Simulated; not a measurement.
The numbers below are computed, except where a source is named.
All-electron atom: Es2+ in [Hg] 5f(5/2: 6, 7/2: 5) 6p(1/2: 2, 3/2: 3) 7s1 (not the ground configuration).

Level of theory: Dirac Kohn-Sham, BLYP, spin-unpolarised, spherical densities, finite nucleus; Fermi nuclear charge, rms radius 5.85 fm (estimated from 0.836 A^(1/3) + 0.57 fm) (a radial shooting solver on a logarithmic mesh with Libxc functionals).

Energy parts (eV):
part                       energy
total                  -924360.55
kinetic                1181378.66
electron-nucleus      -2430232.22
Hartree                 339483.23
exchange-correlation    -14990.22

Orbitals (lengths in bohr, moments of r in powers of bohr; r(90%) holds 90 % of the orbital's charge):
| orbital | occ. | eigenvalue (eV) | r(90%) | <r^4> | <r^2> | <1/r> | small-component weight |
|---|---|---|---|---|---|---|---|
| 1s1/2 | 2 | -138616.0 | 0.0228 | 1.315e-07 | 0.0002116 | 140.6 | 1.51e-01 |
| 2s1/2 | 2 | -26652.99 | 0.0801 | 0.00001713 | 0.003075 | 36.19 | 3.62e-02 |
| 2p1/2 | 2 | -25807.28 | 0.0688 | 9.520e-06 | 0.002077 | 36.24 | 3.65e-02 |
| 2p3/2 | 4 | -20256.98 | 0.0838 | 0.00002059 | 0.003233 | 24.83 | 2.98e-02 |
| 3s1/2 | 2 | -6894.267 | 0.195 | 0.0006080 | 0.01996 | 13.04 | 1.26e-02 |
| 3p1/2 | 2 | -6498.742 | 0.187 | 0.0005066 | 0.01776 | 12.97 | 1.26e-02 |
| 3p3/2 | 4 | -5195.511 | 0.214 | 0.0008865 | 0.02379 | 9.941 | 1.06e-02 |
| 3d3/2 | 4 | -4570.237 | 0.191 | 0.0005500 | 0.01768 | 9.845 | 1.05e-02 |
| 3d5/2 | 6 | -4317.847 | 0.198 | 0.0006420 | 0.01926 | 9.284 | 1.00e-02 |
| 4s1/2 | 2 | -1840.921 | 0.407 | 0.01190 | 0.09118 | 5.598 | 4.70e-03 |
| 4p1/2 | 2 | -1656.773 | 0.407 | 0.01185 | 0.08997 | 5.494 | 4.60e-03 |
| 4p3/2 | 4 | -1304.636 | 0.461 | 0.01948 | 0.1158 | 4.455 | 3.84e-03 |
| 4d3/2 | 4 | -1012.849 | 0.463 | 0.01957 | 0.1130 | 4.282 | 3.63e-03 |
| 4d5/2 | 6 | -949.9790 | 0.479 | 0.02232 | 0.1209 | 4.084 | 3.45e-03 |
| 4f5/2 | 6 | -565.4289 | 0.473 | 0.02107 | 0.1101 | 3.843 | 3.11e-03 |
| 4f7/2 | 8 | -548.0818 | 0.480 | 0.02242 | 0.1137 | 3.769 | 3.04e-03 |
| 5s1/2 | 2 | -434.2386 | 0.816 | 0.1961 | 0.3746 | 2.537 | 1.62e-03 |
| 5p1/2 | 2 | -358.4918 | 0.848 | 0.2271 | 0.3997 | 2.426 | 1.52e-03 |
| 5p3/2 | 4 | -268.0992 | 0.963 | 0.3790 | 0.5157 | 2.028 | 1.23e-03 |
| 5d3/2 | 4 | -157.0410 | 1.08 | 0.5918 | 0.6274 | 1.808 | 1.01e-03 |
| 5d5/2 | 6 | -143.6552 | 1.12 | 0.6884 | 0.6757 | 1.728 | 9.51e-04 |
| 5f5/2 | 6 | -23.5630 | 1.78 | 4.893 | 1.511 | 1.205 | 4.98e-04 |
| 5f7/2 | 5 | -21.7426 | 1.85 | 5.782 | 1.624 | 1.167 | 4.71e-04 |
| 6s1/2 | 2 | -75.9459 | 1.81 | 4.761 | 1.818 | 1.056 | 3.91e-04 |
| 6p1/2 | 2 | -53.3979 | 2.04 | 7.587 | 2.257 | 0.9387 | 3.14e-04 |
| 6p3/2 | 3 | -39.1873 | 2.43 | 15.06 | 3.163 | 0.7689 | 2.22e-04 |
| 7s1/2 | 1 | -17.2992 | 4.52 | 180.1 | 11.20 | 0.3977 | 6.34e-05 |

The highest occupied level is 7s1/2 at -17.299 eV. Summed over all electrons, <r^2> = 60.15 bohr^2, which gives a Langevin (diamagnetic) susceptibility term of -47.6 x 10^-6 cm^3/mol. The density falls to 0.001 e/bohr^3 at r = 4.18 bohr.

The calculation behind this needed 0.21 s of wall time on one thread (processor not recorded).
